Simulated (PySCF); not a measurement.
**One molecule, a ladder of functionals, a line**

Molecule: `InChI=1S/C2H6GeS2/c1-2(4)3-5/h5H,3H2,1H3`.

Atom-mapped SMILES (the numbers label the heavy atoms): `[CH3:1][C:2](=[S:3])[GeH2:4][SH:5]`; H(Xn) means a hydrogen on atom n.

GIAO shieldings (ppm, equivalent atoms averaged) in PySCF 2.14 on the PBE0-D3(BJ)/def2-SVP geometry, basis pcSseg-1, gas phase, non-relativistic:

```tsv
functional	exact exchange (%)	σ(C1)	σ(S5)	σ(Ge4)
BLYP	0	126.6	646.5	1366.2
BP86	0	129.9	668.3	1382.9
PBE	0	130.4	672.6	1391.3
B3LYP	20	131.5	683.2	1412.6
PBE0	25	136.1	714.4	1448.3
mPW1PW91	25	135.3	709.4	1441.4
HF	100	148.5	779.2	1601.6
```

**Question.** Fit each shielding as a line in the percentage of exact exchange.

**Answer.** σ(C1) = 129.3 + 0.20 x (rms 1.5 ppm); σ(S5) = 667.7 + 1.17 x (rms 12.1 ppm); σ(Ge4) = 1380.9 + 2.22 x (rms 9.7 ppm). The functionals also differ in their semilocal parts, which the line can't hold; Hartree–Fock has no correlation at all.

**Question.** What does the line predict for BHandHLYP (50 %), and what does the run give?

**Answer.** σ(C1): 139.3 predicted, 138.1 computed; σ(S5): 726.2 predicted, 724.5 computed; σ(Ge4): 1491.9 predicted, 1483.9 computed ppm.

Wall-clock times with 11 atoms in the input: HF/pcSseg-1 NMR shielding, 8.7 s; PBE0/pcSseg-1 NMR shielding, 14 s; B3LYP/pcSseg-1 NMR shielding, 14 s; BHandHLYP/pcSseg-1 NMR shielding, 14 s; BLYP/pcSseg-1 NMR shielding, 21 s. They ran on one thread (processor not recorded). The times give a sense of scale, and aren't a controlled comparison.
